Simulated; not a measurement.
Reactions of CH$_{6}$FNO$_{2}$Si, SMILES `NC(O)(O)[SiH2]F`.

Isolated molecules relaxed with PBE0-D4/def2-TZVP; ΔE leaves out vibrations. CCSD(T)/CBS is the MP2 limit (def2-TZVPP, def2-QZVPP) plus CCSD(T) − MP2 in def2-TZVPP, frozen cores. This one scheme is used for every species. Double bonds are as drawn, so ΔE can hold a change between cis and trans. DFT in def2-TZVPP. One conformer a species, not always the lowest.

| reaction | HF/CBS(def2) (kJ/mol) | ωB97M-V (kJ/mol) | ωB97X-V (kJ/mol) |
| --- | --- | --- | --- |
| `NC(O)(O)[SiH2]F` + H–F → `NC(O)(O)F` + `F[SiH3]` | -58 | -24 | -29 |
| `NC(O)(O)[SiH2]F` + NH₃ → `N[SiH2]F` + `NC(O)O` | -126 | -100 | -101 |
| `NC(O)(O)[SiH2]F` → `NC(O)O` + `F[SiH]` | 150 | 168 | 183 |
| `NC(O)(O)[SiH2]F` + H₂ → `NC(O)O` + `F[SiH3]` | -86 | -45 | -48 |
| `NC(O)(O)[SiH2]F` + `O/C=C\F` → `O/C(=C\F)[SiH2]F` + `NC(O)O` | -45 | -31 | -32 |
| `NC(O)(O)[SiH2]F` + `BC(=C)O` → `BC(=C)O[SiH2]F` + `NC(O)O` | -156 | -125 | -125 |
| `NC(O)(O)[SiH2]F` + `N[SiH3]` → `F[SiH2]N[SiH3]` + `NC(O)O` | -132 | -109 | -109 |
| `NC(O)(O)[SiH2]F` + `CO[SiH2]N` → `CO[SiH2]N[SiH2]F` + `NC(O)O` | -129 | -103 | -104 |
| `NC(O)(O)[SiH2]F` + CH₃NH₂ → `CN[SiH2]F` + `NC(O)O` | -124 | -103 | -103 |
| `NC(O)(O)[SiH2]F` → `NC(O)(F)[SiH2]O` | 33 | 31 | 31 |

**Question.** Give the CCSD(T)/CBS values in the same order. (Estimate.)

**Answer.** The calculation gave: -11, -102, 173, -48, -34, -130, -113, -108, -106, 36 kJ/mol.

Largest T1 diagnostic: 0.015, for `F[SiH]`.

Wall times of runs on species here (2 to 14 atoms): PBE0-D4/def2-TZVPP single point (20 runs), 0.05 to 15 s each on 2 to 4 threads, plus one NVIDIA H100 GPU for one of the runs; PBE0-D4/def2-TZVP vibrational analysis (14 runs), 0.15 s to 6.5 min each on 2 to 4 threads, plus one NVIDIA H100 GPU for one of the runs. They ran on various AMD EPYC, Arm Neoverse and Intel Xeon processors (where recorded). Some hosts and some GPUs were shared, so the times are rough. The program was a development build.
